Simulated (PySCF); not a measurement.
# `CO[C@@H]1C=CC[Se]1`, C5H8OSe

Geometry:
```tsv
atom	x (Å)	y (Å)	z (Å)
C1	-2.556	-0.205	0.065
O2	-1.246	-0.655	0.294
C3	-0.354	-0.308	-0.701
C4	0.953	-1.003	-0.481
C5	2.018	-0.296	-0.153
C6	1.915	1.185	-0.043
Se7	0.111	1.667	-0.664
H8	-2.572	0.889	-0.043
H9	-3.143	-0.498	0.932
H10	-2.976	-0.656	-0.842
H11	-0.773	-0.506	-1.700
H12	0.946	-2.078	-0.554
H13	2.980	-0.743	0.046
H14	2.646	1.697	-0.672
H15	2.046	1.518	0.989
```

Theory: GIAO HF/pcSseg-1 magnetisability, rotational g tensor and spin-rotation constants, non-relativistic, gas phase in PySCF. Geometry: GFN2-xTB.

The calculation is non-relativistic, which matters for the atoms heavier than Zn.

Give the nuclear spin-rotation constants along the inertial axes (H = +C I·J) beside the isotropic shieldings.

Rotational constants 2.6047, 1.6995, 1.1105 GHz. A star marks the isotopologue with that one atom substituted, in its own axes.
| atom | isotope | Caa (kHz) | Cbb (kHz) | Ccc (kHz) | mean (kHz) | σ (ppm) |
| --- | --- | --- | --- | --- | --- | --- |
| H8 | 1H | -0.176 | 0.020 | -0.121 | -0.093 | 28.8 |
| H9 | 1H | -0.083 | -0.183 | -0.024 | -0.096 | 28.4 |
| H10 | 1H | -0.195 | -0.197 | 0.020 | -0.124 | 29.1 |
| H11 | 1H | -0.215 | -0.151 | 0.045 | -0.107 | 26.6 |
| H12 | 1H | -0.192 | 0.096 | -0.117 | -0.071 | 26.0 |
| H13 | 1H | -0.119 | 0.055 | -0.121 | -0.062 | 26.0 |
| H14 | 1H | 0.009 | -0.163 | -0.088 | -0.081 | 28.8 |
| H15 | 1H | -0.260 | -0.167 | 0.037 | -0.130 | 28.5 |
| C1 | 13C* | 0.456 | 0.288 | 0.232 | 0.325 | 138.3 |
| O2 | 17O* | -0.230 | -0.133 | -0.090 | -0.151 | 295.7 |
| C3 | 13C* | 0.563 | 0.402 | 0.299 | 0.422 | 101.9 |
| C4 | 13C* | 0.664 | 0.848 | 0.204 | 0.572 | 55.7 |
| C5 | 13C* | 0.726 | 0.844 | 0.190 | 0.587 | 53.1 |
| C6 | 13C* | 0.413 | 0.207 | 0.189 | 0.270 | 162.0 |
| Se7 | 77Se* | 2.651 | 3.427 | 1.730 | 2.603 | 1694.2 |

For the geometry as given, no vibrational averaging.

How do the rotational constants and the g tensor change when H8, H9, H10, H11, H12, H13, H14, H15 are replaced by deuterium?

Constants 2.3200, 1.4438, 0.9763 GHz; g -0.0155, -0.0090, -0.0007, against -0.0164, -0.0110, -0.0009 before.

The PySCF run behind this (15 atoms in its input) took 16 s (wall time) on one thread of Arm Neoverse V2, with a peak memory of 0.84 GiB. The host was shared with other jobs, which can slow a run.
